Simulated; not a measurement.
Ar4+, configuration [Ne] 3s2 3p2 (the NIST ground configuration). All-electron calculation, scalar-relativistic Kohn-Sham, exchange-only LDA, spin-unpolarised, spherical densities, point nucleus. Program: a radial shooting solver on a logarithmic mesh with Libxc functionals.

Local quantities along the radius. ELF = 1/(1 + alpha^2) is the electron localisation function; alpha = (tau - tau_W)/tau_unif compares the Pauli kinetic energy density with that of the uniform gas; 4 pi r^2 rho is in e/bohr; r v_xc is r times the local exchange-correlation potential (hartree bohr). tau is taken from the large components.

r (bohr)	ELF	alpha	4 pi r^2 rho	r v_xc
0.004107	1.000	0.01191	0.7355	-0.06123
0.004668	1.000	0.01217	0.9290	-0.06907
0.005305	1.000	0.01248	1.170	-0.07785
0.006029	1.000	0.01287	1.470	-0.08765
0.006853	1.000	0.01335	1.839	-0.09857
0.007788	1.000	0.01393	2.292	-0.1107
0.008852	1.000	0.01464	2.843	-0.1241
0.01006	1.000	0.01550	3.509	-0.1389
0.01143	1.000	0.01656	4.305	-0.1552
0.013	1.000	0.01786	5.246	-0.1730
0.01477	1.000	0.01947	6.344	-0.1924
0.01679	1.000	0.02150	7.607	-0.2133
0.01908	0.999	0.02407	9.033	-0.2357
0.02169	0.999	0.02739	10.61	-0.2595
0.02465	0.999	0.03173	12.30	-0.2845
0.02801	0.999	0.03752	14.06	-0.3105
0.03184	0.998	0.04540	15.82	-0.3370
0.03618	0.997	0.05637	17.49	-0.3637
0.04113	0.995	0.07205	18.95	-0.3898
0.04674	0.991	0.09506	20.07	-0.4146
0.05312	0.983	0.1298	20.75	-0.4375
0.06038	0.967	0.1837	20.89	-0.4576
0.06862	0.932	0.2692	20.46	-0.4743
0.07799	0.858	0.4063	19.51	-0.4871
0.08864	0.721	0.6225	18.17	-0.4965
0.1007	0.530	0.9413	16.69	-0.5037
0.1145	0.357	1.341	15.38	-0.5115
0.1301	0.259	1.690	14.54	-0.5239
0.1479	0.239	1.783	14.43	-0.5454
0.1695	0.298	1.534	15.21	-0.5807
0.1926	0.427	1.157	16.65	-0.6247
0.2189	0.592	0.8308	18.43	-0.6742
0.2488	0.728	0.6120	20.01	-0.7232
0.2828	0.811	0.4835	20.85	-0.7652
0.3214	0.851	0.4176	20.53	-0.7945
0.3653	0.862	0.3993	18.89	-0.8064
0.4151	0.843	0.4318	16.12	-0.7982
0.4718	0.768	0.5502	12.71	-0.7695
0.5363	0.575	0.8599	9.308	-0.7239
0.6095	0.289	1.569	6.532	-0.6713
0.6927	0.126	2.629	4.737	-0.6294
0.7873	0.108	2.872	3.930	-0.6172
0.8948	0.223	1.866	3.809	-0.6374
1.017	0.523	0.9553	3.924	-0.6719
1.156	0.770	0.5465	3.879	-0.6984
1.314	0.853	0.4153	3.477	-0.7028
1.493	0.856	0.4109	2.755	-0.6787
1.697	0.807	0.4896	1.905	-0.6263
1.929	0.690	0.6700	1.136	-0.5502
2.192	0.482	1.036	0.5775	-0.4582
2.491	0.234	1.811	0.2465	-0.3600
2.832	0.072	3.600	0.08688	-0.2654
3.218	0.015	8.219	0.02479	-0.1824
3.658	0.002	21.81	0.005596	-0.1159
4.157	0.000	68.26	0.0009731	-0.06749
4.725	0.000	256.7	0.0001263	-0.03566

On this mesh the ELF has minima near r = 0.15, 0.79 bohr, which separate the shells, and maxima near 0.37 (0.86), 1.5 (0.86).

The run behind this took 0.09 s of wall time on one thread of Arm Neoverse N1. The host was shared with other jobs, which can slow a run.
